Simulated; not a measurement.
Results of a calculation; reference values are marked as such.
Species: neutral cobalt. Configuration: [Ar] 3d7 4s2.

Code: a radial shooting solver on a logarithmic mesh with Libxc functionals. Model: scalar-relativistic Kohn-Sham, PBE, spin-polarised, spherical densities, point nucleus; open shells are filled with parallel spins first.

Energy parts (hartree):
| part | energy |
|---|---|
| total | -1393.22516 |
| kinetic | 1411.22083 |
| electron-nucleus | -3337.65803 |
| Hartree | 592.61915 |
| exchange-correlation | -59.40712 |

Orbitals (lengths in bohr, moments of r in powers of bohr):
orbital  occ.  eigenvalue (hartree)   <1/r>       <r^4>
1s up       1             -279.0296   27.03  0.00004639
1s down     1             -279.0297   27.03  0.00004638
2s up       1             -33.05274   5.811     0.01037
2s down     1             -32.99641   5.818     0.01032
2p up       3             -28.30308   5.702    0.007867
2p down     3             -28.26056   5.708    0.007814
3s up       1              -3.81297   1.835      0.7742
3s down     1              -3.69131   1.829      0.7863
3p up       3              -2.46092   1.691       1.084
3p down     3              -2.34184   1.683       1.117
3d up       5              -0.34572   1.300       6.380
3d down     2              -0.24027   1.255       9.823
4s up       1              -0.21037  0.4597       156.5
4s down     1              -0.19017  0.4380       188.6
4p up       0              -0.05015  0.3053        1013
4p down     0              -0.04393  0.2848        1328

The highest occupied level is 4s down at -5.175 eV. For comparison, the ionisation energy in NIST's Atomic Spectra Database is 7.881 eV (measured). In exact Kohn-Sham theory the highest level is minus the ionisation energy, but local and semilocal functionals leave it too shallow, through self-interaction and a potential that decays too fast; potentials with the right tail come closer. The density falls to 0.001 e/bohr^3 at r = 4.39 bohr. Spin moment in Bohr magnetons: 3.

Run time: the calculation behind this took 0.2 s of wall time on one thread (processor not recorded).
